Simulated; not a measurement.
An input meant for Ag(CO)(SiH3) (CH3AgOSi) (charge 0, singlet; with a point charge).

```yaml
crystal:
  periodic: [false, false, false]
  atoms:
    - {symbol: Ag, position_ang: [-0.053300, -0.034230, 1.649983]}
    - {symbol: C, position_ang: [-0.213770, -0.155067, 5.666143]}
    - {symbol: O, position_ang: [-0.308563, -0.231822, 7.788774]}
    - {symbol: Si, position_ang: [0.113454, 0.083655, -2.929290]}
    - {symbol: H, position_ang: [2.699489, 0.667409, -3.952776]}
    - {symbol: H, position_ang: [-1.601167, 2.040519, -4.072367]}
    - {symbol: H, position_ang: [-0.636162, -2.370464, -4.150488]}
basis:
  gaussian: {orbitals: def2-SVPD, nuclear_model: gaussian, point_charges: [{charge: 2.00, position_ang: [5.743, -0.906, 0.947]}]}
magnetization: {spin_polarized: true, initial_magnetization: 0}
hamiltonian: {xc: {name: B2PLYP}}
scf: {omitted_lower_state_checks: [starts]}
```

```sh
$ dft run in.yaml --threads 4 --pin off --events-out ev --progress --plain --max-ram 3916MiB
```

Shortened log:

```
Functional definition: B2PLYP
1224 factors; integrals over basis functions are off by at most 6.6e-4 eV
mean field evaluation 1: about -14929.3860 eV, gradient 6.2e1 eV
mean field evaluation 2: about -14929.3984 eV, gradient 6.2e1 eV
mean field evaluation 4: about -14783.2258 eV, gradient 1.3e2 eV
mean field evaluation 8: about -14945.7463 eV, gradient 4.0e1 eV
mean field evaluation 16: about -14961.1687 eV, gradient 1.1e-2 eV
mean field evaluation 32: about -14966.1135 eV, gradient 9.6e-2 eV
mean field -14966.11342331 eV, -549.9945239106 hartree, gradient 2.6e-6 eV, S^2 3.696614; 0 other end points of the search recorded, 0 dependent functions left out
7 core orbitals not correlated, not the lowest: weight in the atoms' cores, before any rotation towards them, 1.000 or more for the frozen orbitals, at most 0.000 for the correlated occupied ones
reference -14966.11370872 eV, -549.9945343993 hartree; 18, 18 occupied and 100, 100 virtual orbitals, 1224 factors
second order -20.30355703 eV of doubles, -0.00000000 eV of singles
Total energy: -14971.59566912 eV, -550.1959927281 hartree
Checks for a lower state left out: starts
```

**Question.** Something in this input is off. What?

**Answer.** The coordinates are in bohr but typed as ångström. The run converged. The result belongs to that input, not to the species as meant. The unrestricted singlet has broken spin symmetry (⟨S²⟩ up to 3.70).

The run behind this (7 atoms in its input) took 16 s of wall time on 4 threads of Arm Neoverse V2. The host was shared, so the time is rough. The program was a development build.
